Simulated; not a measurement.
Bk II, 96 electrons, occupied as [Rn] 5f9 7s1.

Calculated with a radial shooting solver on a logarithmic mesh with Libxc functionals: scalar-relativistic Kohn-Sham, PBE, spin-polarised, spherical densities, finite nucleus; open shells are filled with parallel spins first (spin-orbit coupling, left out, can overturn this in heavy ions); Fermi nuclear charge, rms radius 5.82 fm (estimated from 0.836 A^(1/3) + 0.57 fm).

Energy parts (eV):
| part | energy |
|---|---|
| total | -872071.02 |
| kinetic | 1048745.87 |
| electron-nucleus | -2228331.17 |
| Hartree | 321659.73 |
| exchange-correlation | -14145.44 |

Orbitals (lengths in bohr, moments of r in powers of bohr):
| orbital | occ. | eigenvalue (eV) | <r> | <r^4> |
|---|---|---|---|---|
| 1s up | 1 | -132064.4 | 0.01260 | 1.471e-07 |
| 1s down | 1 | -132064.4 | 0.01260 | 1.471e-07 |
| 2s up | 1 | -25213.14 | 0.05284 | 0.00001960 |
| 2s down | 1 | -25213.12 | 0.05284 | 0.00001960 |
| 2p up | 3 | -20546.74 | 0.04999 | 0.00001887 |
| 2p down | 3 | -20546.72 | 0.04999 | 0.00001887 |
| 3s up | 1 | -6477.819 | 0.1365 | 0.0006891 |
| 3s down | 1 | -6477.223 | 0.1365 | 0.0006890 |
| 3p up | 3 | -5198.080 | 0.1419 | 0.0008569 |
| 3p down | 3 | -5197.449 | 0.1419 | 0.0008568 |
| 3d up | 5 | -4174.327 | 0.1295 | 0.0006666 |
| 3d down | 5 | -4173.832 | 0.1295 | 0.0006665 |
| 4s up | 1 | -1704.697 | 0.2939 | 0.01354 |
| 4s down | 1 | -1704.314 | 0.2939 | 0.01354 |
| 4p up | 3 | -1287.374 | 0.3188 | 0.01932 |
| 4p down | 3 | -1287.058 | 0.3188 | 0.01931 |
| 4d up | 5 | -897.8117 | 0.3298 | 0.02389 |
| 4d down | 5 | -897.4583 | 0.3298 | 0.02387 |
| 4f up | 7 | -496.4834 | 0.3215 | 0.02529 |
| 4f down | 7 | -495.9142 | 0.3214 | 0.02523 |
| 5s up | 1 | -391.7466 | 0.6019 | 0.2288 |
| 5s down | 1 | -389.9021 | 0.6008 | 0.2272 |
| 5p up | 3 | -259.7028 | 0.6804 | 0.3839 |
| 5p down | 3 | -257.3090 | 0.6789 | 0.3808 |
| 5d up | 5 | -128.9675 | 0.7902 | 0.7568 |
| 5d down | 5 | -126.1032 | 0.7885 | 0.7530 |
| 5f up | 7 | -11.2010 | 1.224 | 8.389 |
| 5f down | 2 | -8.3742 | 1.261 | 10.64 |
| 6s up | 1 | -61.8792 | 1.326 | 5.592 |
| 6s down | 1 | -59.1664 | 1.335 | 5.768 |
| 6p up | 3 | -31.0991 | 1.674 | 15.26 |
| 6p down | 3 | -29.0322 | 1.694 | 16.07 |
| 7s up | 1 | -9.6482 | 3.585 | 311.7 |
| 7s down | 0 | -8.4900 | 3.617 | 322.6 |

The highest occupied level is 5f down at -8.374 eV. The configuration is held as typed, so some empty levels lie below it. The spin density at the nucleus is 244.4 e/bohr^3 (1s 0.8, 2s -2.2, 3s -18.2, 4s 17.4, 5s -66.1, 6s 51.2, 7s 261.4). Summed over all electrons, <r^2> = 69.96 bohr^2, which gives a Langevin (diamagnetic) susceptibility term of -55.4 x 10^-6 cm^3/mol.

Cost: the calculation behind this took 0.29 s (wall time) on one thread (processor not recorded).
